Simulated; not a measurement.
Gas-phase electronic energies from the program, PBE0-D4/def2-TZVP geometries. CBS: MP2 limit from def2 TZ/QZ plus the TZ coupled-cluster correction, frozen cores. This one scheme is used for every species. DFT in def2-TZVPP. B3LYP here is the variant with VWN-RPA as its local correlation; programs differ in this. One conformer a species, not always the lowest.

Consider the substitution at a C–N bond: `NC(O)[SiH2]F` + H₂S → `OC(S)[SiH2]F` + NH₃.

```
             level  ΔE (kcal/mol)
          B3LYP-D4           -4.7
           ωB97X-V           -4.1
    MP2/def2-TZVPP           -5.9
SCS-MP2/def2-TZVPP           -5.0
   CCSD/def2-TZVPP           -3.9
     HF/def2-QZVPP           -2.4
SCS-MP2/def2-QZVPP           -5.6
    CCSD/CBS(def2)           -4.9
```

Task: What does CCSD(T)/CBS give? (An estimate is asked.)

Result: Computed: -5.5 kcal/mol. The listed levels differ from it by 0.8, 1.4, -0.4, 0.5, 1.6, 3.1, -0.1, 0.6 kcal/mol.

Largest T1 diagnostic among the species: 0.012.

In def2-TZVPP, CCSD(T) changes the Hartree–Fock value by −2.1 kcal/mol (the triples alone add −0.6 kcal/mol) and MP2 changes it by −3.5 kcal/mol. The D4 term adds −0.9 kcal/mol with B3LYP and −0.5 kcal/mol with PBE0; it sums over pairs of atoms, weighted by their polarisabilities, and B3LYP, whose exchange is more repulsive, gets the larger term.

CCSD(T)/CBS has its own doubt, a few kJ/mol and more with outer-core shells, so smaller differences from it don't rank the levels.

Wall times of runs on species here (3 to 11 atoms): PBE0-D4/def2-TZVPP single point (4 runs), 0.25 to 3.1 s each; wB97X-V/def2-TZVPP single point (4 runs), 0.45 to 8 s each; PBE0-D4/def2-TZVP relaxation (4 runs), 0.6 to 33 s each; CCSD(T)/def2-TZVPP single point (4 runs), 0.3 s to 2.5 min each. They ran on 2 to 4 threads of various AMD EPYC, Arm Neoverse and Intel Xeon processors (where recorded). Some hosts were shared, and the program was a development build.
